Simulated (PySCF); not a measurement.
C$_{3}$H$_{12}$InN, charge -1, doublet, at the geometry of the source list (a state made from the parent by changing its charge; the spin is typed, not shown lowest) (all electrons, no relativity) (in this run its highest filled SCF level lies above zero, so its values depend strongly on the basis, on diffuse functions most of all). Base run: HF/STO-3G in PySCF.

Here is a job for PySCF.
```python
from pyscf import gto, scf

mol = gto.M(
    atom='''
In   -0.360000    0.188100    0.298000
C     0.125600    2.322900   -0.144800
H     0.989500    2.393000   -0.805400
H     0.356100    2.860600    0.773900
H    -0.713900    2.820200   -0.628300
C     0.446700   -0.749000    2.157600
H     0.911700   -0.000800    2.798700
H     1.193100   -1.505800    1.917100
H    -0.352500   -1.229100    2.720500
C    -2.046500   -0.802800   -0.780000
H    -2.802800   -0.072100   -1.062700
H    -2.519100   -1.554600   -0.149200
H    -1.692100   -1.292300   -1.686900
N     1.424700   -0.744800   -1.193000
H     1.553700   -1.736300   -1.019100
H     2.308700   -0.274800   -1.027000
H     1.177100   -0.622300   -2.169500
''',
    basis='sto-3g',
    charge=-1,
    spin=1,
    verbose=4,
)

mf = scf.UHF(mol)
mf.kernel()
mo_i, mo_e, stable_i, stable_e = mf.stability(internal=True, external=True, return_status=True, nroots=6, tol=1e-6)
print('internally stable:', stable_i, ' externally stable:', stable_e)
if not stable_i:
    umf = mf.copy()
    umf.scf_summary = {}
    umf.kernel(umf.make_rdm1(mo_i, mf.mo_occ))
mf.analyze()
```

The bond that is stretched is that between atoms 15 and 14. A test that says stable can miss a lower solution.

Each row names what was changed in the base input (with any setting that the change needs).

```csv
change,ΔE vs base (eV),<S^2>,stability test says
base,0.00,0.766,stable
bond × 1.25,0.99,0.793,stable
bond × 1.5,-0.54,0.752,stable
bond × 1.8,-1.09,0.751,stable
bond × 2.2,-1.15,0.750,stable
bond × 3.0,-1.10,0.750,stable
```

On stretching, the SCF can end on different states; <S^2> shows the spin contamination of each.
